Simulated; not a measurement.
Reaction (isomerisation): `O=C[SiH2][SnH2][OH]` → `O[C@H]1[SiH2][Sn@H]1[OH]`

Computed with an electronic-structure code on PBE0-D4/def2-TZVP structures; ΔE is electronic, products minus reactants. CCSD(T)/CBS adds triple-zeta CCSD(T) − MP2 to the extrapolated MP2 energy (def2 sets, frozen cores). DFT in def2-TZVPP. B3LYP here is the variant with VWN-RPA as its local correlation; programs differ in this. Elements past krypton have def2 core potentials. For Sn outer-core shells are correlated without core-valence functions, which leaves a few kJ/mol of doubt a bond. Each species was taken in one conformer, which may not be the lowest.

`O=C[SiH2][SnH2][OH]`:

Cartesian coordinates in Å:
```
O -0.434 0.533 -2.011
C 0.303 -0.408 -1.840
Si 0.850 -0.985 -0.076
Sn -0.614 0.394 1.529
O -0.814 2.136 0.639
H 0.687 -0.957 -2.731
H 2.306 -0.695 0.033
H 0.671 -2.462 -0.003
H 0.094 0.756 3.035
H -2.161 -0.310 1.738
H -0.887 1.998 -0.312
```

`O[C@H]1[SiH2][Sn@H]1[OH]`:

Z-matrix (Å, degrees):
```
C
Si 1 1.889
Sn 1 2.240 2 73.7
O 1 1.395 2 120.3 3 132.0
H 1 1.103 2 108.8 3 -94.5
H 2 1.487 1 110.4 3 -95.9
H 2 1.490 1 123.1 3 130.8
O 3 1.971 1 121.1 2 98.9
H 3 1.699 1 119.8 2 -130.2
H 4 0.961 1 108.8 2 -169.3
H 8 0.960 3 112.4 1 -48.0
```

```
             level  ΔE (kJ/mol)  difference from CCSD(T)/CBS
            PBE-D4         80.6                         -7.4
         r2SCAN-D4         86.3                         -1.7
           PBE0-D4         83.2                         -4.8
          B3LYP-D4        104.3                         16.3
           ωB97X-V        104.1                         16.1
            B2PLYP        100.4                         12.4
            r2SCAN         86.1                         -1.9
              PBE0         82.7                         -5.3
    MP2/def2-TZVPP         85.8                         -2.2
SCS-MP2/def2-TZVPP        101.0                         13.0
   CCSD/def2-TZVPP        104.5                         16.5
     HF/def2-QZVPP        142.9                         54.9
    MP2/def2-QZVPP         79.3                         -8.7
SCS-MP2/def2-QZVPP         95.2                          7.2
      HF/CBS(def2)        142.8                         54.8
     MP2/CBS(def2)         75.0                        -13.0
       CCSD(T)/CBS         88.0                            0
```

Largest T1 diagnostic among the species: 0.015.

In def2-TZVPP, CCSD(T) changes the Hartree–Fock value by −44.8 kJ/mol (the triples alone add −5.6 kJ/mol) and MP2 changes it by −57.9 kJ/mol.

CCSD(T)/CBS has its own doubt, a few kJ/mol and more with outer-core shells, so smaller differences from it don't rank the levels.

Wall times of runs on species here (11 atoms): PBE-D4/def2-TZVPP single point (2 runs), 2.5 to 3.5 s each; r2SCAN-D4/def2-TZVPP single point (2 runs), 4.5 to 7 s each; B3LYP-D4/def2-TZVPP single point (2 runs), 4.8 to 7 s each; MP2/def2-QZVPP single point (2 runs), 22 to 30 s each; PBE0-D4/def2-TZVP relaxation (2 runs), 50 to 84 s each; CCSD(T)/def2-TZVPP single point (2 runs), 4.6 to 6.8 min each. They ran on 4 threads of Arm Neoverse V1 or Arm Neoverse V2. The hosts were shared, so the times are rough. The program was a development build.
